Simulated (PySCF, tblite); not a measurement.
Isomers of C7H15PS, one GFN2-xTB conformer each. Single-point energies are computed at PBE0/pcSseg-1 (PySCF, gas phase, no added dispersion term), electronic only.

```tsv
SMILES	GFN2-xTB relative energy (kJ/mol)
CC(C)P1CCSCC1	140.7
C[P@H](=S)C1CCCCC1	0.0
C=CCP(CC)CSC	265.4
CP1(=S)CCCCCC1	25.5
CCP1(=S)CCCCC1	7.7
CC[C@@H]1[C@H](C(C)C)[P@@H]1=S	147.3
CC(C)[C@@H]1C[P@H](=S)[C@@H]1C	76.1
CC(C)C[P@@H](=S)C1CC1	103.6
CC[P@@](C)(=S)C1CCC1	82.6
CCCP1CCSCC1	139.3
```

Conformers: `[CH3:1][CH:2]([CH3:3])[P:4]1[CH2:5][CH2:6][S:7][CH2:8][CH2:9]1` with C1–C2–P4–C5 -168°, C2–P4–C5–C6 163°, P4–C5–C6–S7 -72°, C5–C6–S7–C8 63°, C6–S7–C8–C9 -63°; `[CH3:1][P@H:2](=[S:3])[CH:4]1[CH2:5][CH2:6][CH2:7][CH2:8][CH2:9]1` with C1–P2–C4–C5 71°, P2–C4–C5–C6 174°, C4–C5–C6–C7 -57°, C5–C6–C7–C8 58°, C6–C7–C8–C9 -58°; `[CH2:1]=[CH:2][CH2:3][P:4]([CH2:5][CH3:6])[CH2:7][S:8][CH3:9]` with C1–C2–C3–P4 -113°, C2–C3–P4–C5 171°, C3–P4–C5–C6 84°, C3–P4–C7–S8 176°, P4–C7–S8–C9 67°; `[CH3:1][P:2]1(=[S:3])[CH2:4][CH2:5][CH2:6][CH2:7][CH2:8][CH2:9]1` with C1–P2–C4–C5 176°, P2–C4–C5–C6 -58°, C4–C5–C6–C7 76°, C5–C6–C7–C8 -102°; `[CH3:1][CH2:2][P:3]1(=[S:4])[CH2:5][CH2:6][CH2:7][CH2:8][CH2:9]1` with C1–C2–P3–S4 57°, C2–P3–C5–C6 166°, P3–C5–C6–C7 -63°, C5–C6–C7–C8 65°, C6–C7–C8–C9 -65°; `[CH3:1][CH2:2][C@@H:3]1[C@H:4]([CH:5]([CH3:6])[CH3:7])[P@@H:8]1=[S:9]` with C1–C2–C3–C4 160°, C3–C4–C5–C6 -158°; `[CH3:1][CH:2]([CH3:3])[C@@H:4]1[CH2:5][P@H:6](=[S:7])[C@@H:8]1[CH3:9]` with C1–C2–C4–C5 -179°, C2–C4–C5–P6 -148°, C4–C5–P6–S7 143°, C5–P6–C8–C9 99°, C2–C4–C8–P6 146°; `[CH3:1][CH:2]([CH3:3])[CH2:4][P@@H:5](=[S:6])[CH:7]1[CH2:8][CH2:9]1` with C1–C2–C4–P5 62°, C2–C4–P5–S6 45°, C4–P5–C7–C8 147°; `[CH3:1][CH2:2][P@@:3]([CH3:4])(=[S:5])[CH:6]1[CH2:7][CH2:8][CH2:9]1` with C1–C2–P3–C4 -73°, C2–P3–C6–C7 -75°, P3–C6–C7–C8 -128°, C6–C7–C8–C9 11°, C7–C8–C9–C6 -11°, P3–C6–C9–C8 127°; `[CH3:1][CH2:2][CH2:3][P:4]1[CH2:5][CH2:6][S:7][CH2:8][CH2:9]1` with C1–C2–C3–P4 -177°, C2–C3–P4–C5 -176°, C3–P4–C5–C6 164°, P4–C5–C6–S7 -72°, C5–C6–S7–C8 62°, C6–S7–C8–C9 -62°.

Q: What does PBE0/pcSseg-1 give for the same structures?

A: 
```tsv
SMILES	PBE0/pcSseg-1 E (Eh)	PBE0/pcSseg-1 (kJ/mol)	GFN2-xTB (kJ/mol)	point group
CCP1(=S)CCCCC1	-1014.69940	0.0	7.7	C1
CP1(=S)CCCCCC1	-1014.69231	18.6	25.5	C1
C[P@H](=S)C1CCCCC1	-1014.68812	29.6	0.0	C1
CC[P@@](C)(=S)C1CCC1	-1014.66373	93.6	82.6	C1
CC(C)[C@@H]1C[P@H](=S)[C@@H]1C	-1014.65892	106.3	76.1	C1
CCCP1CCSCC1	-1014.65384	119.6	139.3	C1
CC(C)P1CCSCC1	-1014.65342	120.7	140.7	Cs
CC(C)C[P@@H](=S)C1CC1	-1014.64541	141.7	103.6	C1
CC[C@@H]1[C@H](C(C)C)[P@@H]1=S	-1014.63743	162.7	147.3	C1
C=CCP(CC)CSC	-1014.61624	218.3	265.4	C1
```

GFN2-xTB puts C[P@H](=S)C1CCCCC1 lowest instead; measured from each level's own lowest isomer, the values differ by up to 47.1 kJ/mol (C=CCP(CC)CSC: 265.4 against 218.3). As drawn, the highest has a C=C bond outside aromatic rings, which the lowest lacks. Neighbours about 10 kJ/mol apart or less (CCCP1CCSCC1 and CC(C)P1CCSCC1) can change places with a better method, another conformer or zero-point energy.

Q: Which frontier levels, dipoles and rotational constants go with these structures?

A: 
```csv
SMILES,"HOMO (eV, PBE0/pcSseg-1)",LUMO (eV),dipole (D),"A, B, C (MHz)"
CCP1(=S)CCCCC1,-6.29,0.91,4.52,"1713, 886.7, 817.1"
CP1(=S)CCCCCC1,-6.25,0.78,4.54,"1524, 973.7, 921.3"
C[P@H](=S)C1CCCCC1,-6.44,0.70,4.48,"2003, 702.2, 648.2"
CC[P@@](C)(=S)C1CCC1,-6.34,0.86,4.46,"1725, 809.7, 771.0"
CC(C)[C@@H]1C[P@H](=S)[C@@H]1C,-6.56,0.51,4.74,"2575, 629.7, 562.0"
CCCP1CCSCC1,-6.31,0.90,1.57,"2745, 564.3, 514.1"
CC(C)P1CCSCC1,-6.32,0.86,1.52,"2376, 709.9, 596.7"
CC(C)C[P@@H](=S)C1CC1,-6.42,0.61,4.46,"1692, 709.5, 570.6"
CC[C@@H]1[C@H](C(C)C)[P@@H]1=S,-6.29,0.22,4.06,"1287, 962.3, 667.1"
C=CCP(CC)CSC,-6.19,0.12,1.19,"1147, 836.6, 552.4"
```

Q: What happens when harmonic zero-point energies from GFN2-xTB frequencies are added?

A: 
```csv
SMILES,ZPE (kJ/mol),electronic (kJ/mol),with ZPE (kJ/mol)
CCP1(=S)CCCCC1,542.0,0.0,0.0
CP1(=S)CCCCCC1,542.3,18.6,18.9
C[P@H](=S)C1CCCCC1,539.8,29.6,27.4
CC[P@@](C)(=S)C1CCC1,534.7,93.6,86.3
CC(C)[C@@H]1C[P@H](=S)[C@@H]1C,536.5,106.3,100.7
CCCP1CCSCC1,537.7,119.6,115.3
CC(C)P1CCSCC1,537.0,120.7,115.7
CC(C)C[P@@H](=S)C1CC1,532.6,141.7,132.3
CC[C@@H]1[C@H](C(C)C)[P@@H]1=S,533.4,162.7,154.0
C=CCP(CC)CSC,523.7,218.3,200.0
```

The zero-point energies span 18.6 kJ/mol. The order is unchanged.

Wall-clock times with 24 atoms in the input, where recorded: PBE0/pcSseg-1 NMR shielding in PySCF (10 runs), 57 s to 3.5 min each. They ran on one thread of Arm Neoverse V1 (where recorded). Some hosts were shared with other jobs.
